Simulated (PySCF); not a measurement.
Heteronuclear NMR

Structure with atom numbers: `[CH2:1]=[C:2]1[CH:3]=[CH:4]/[C:5]1=[CH:6]/[NH:7][C:8]([CH3:9])=[O:10]`. Hydrogens are named by the atom that carries them. Ha(C1) is cis to C3; Hb(C1) is trans to C3.

Theoretical values (PySCF): geometry: GFN2-xTB, NMR shieldings at PBE0/pcSseg-1/GIAO. Relativity neglected, one computed conformer, averaged over atoms made equivalent by symmetry, fast rotation or ring inversion, in vacuum.

**Question.** What are the ¹⁵N shifts?

**Answer.** 
```
atoms          environment  σ (ppm)  δ (ppm)
   N7  amide-type nitrogen    111.6   -250.9
```

Shieldings were converted by a linear fit to measured shifts: ¹⁵N (scatter 6.3 ppm rms vs CH3NO2, solution or neat liquid). Occasional misses reach two or three times the rms, and more in compound classes unlike the fitted ones.

On a 300 MHz spectrometer ¹⁵N resonates near 30.4 MHz, so 1 ppm is 30.4 Hz.

**Question.** Where does ¹⁷O resonate?

**Answer.** 
| atoms | environment | σ (ppm) | δ (ppm) |
| --- | --- | --- | --- |
| O10 | amide-type carbonyl oxygen | -105.8 | 363.1 |

Shieldings were converted by a linear fit to measured shifts: ¹⁷O: δ = 266.70 − 0.911σ (rms 10.7 ppm, 155 shifts, 12.2 ppm with the 3 outliers that the fit left out vs liquid water, solution or neat liquid). A few per cent of atoms miss by over 2 rms, more outside the fitted compound classes.

On a 600 MHz spectrometer ¹⁷O resonates near 81.3 MHz, so 1 ppm is 81.3 Hz.

Hydrogen bonding in solution shields acid and N–H amide carbonyl oxygens by tens of ppm.

Run time: the PBE0/pcSseg-1 NMR shielding run behind this (19 atoms in its input) took 37 s of wall time on one thread of Arm Neoverse V1, with a peak memory of 0.94 GiB. The host was shared with other jobs.
